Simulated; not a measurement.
The californium ion Cf+, 97 electrons, occupied as [Rn] 5f10 7s1. All-electron calculation, scalar-relativistic Kohn-Sham, BLYP, spin-polarised, spherical densities, point nucleus; open shells are filled with parallel spins first (spin-orbit coupling, left out, can overturn this in heavy ions). Program: a radial shooting solver on a logarithmic mesh with Libxc functionals.

X-ray form factor f0, the Fourier transform of the density (f0(0) = 97):

| sin(theta)/lambda (1/angstrom) | f0 (electrons) |
|---|---|
| 0.05 | 95.775 |
| 0.1 | 92.558 |
| 0.15 | 88.224 |
| 0.2 | 83.447 |
| 0.25 | 78.623 |
| 0.3 | 73.994 |
| 0.4 | 65.779 |
| 0.5 | 59.044 |
| 0.6 | 53.490 |
| 0.8 | 44.788 |
| 1 | 38.269 |
| 1.25 | 32.024 |
| 1.5 | 26.999 |
| 2 | 19.538 |

The run behind this needed 0.42 s of wall time on one thread (processor not recorded).
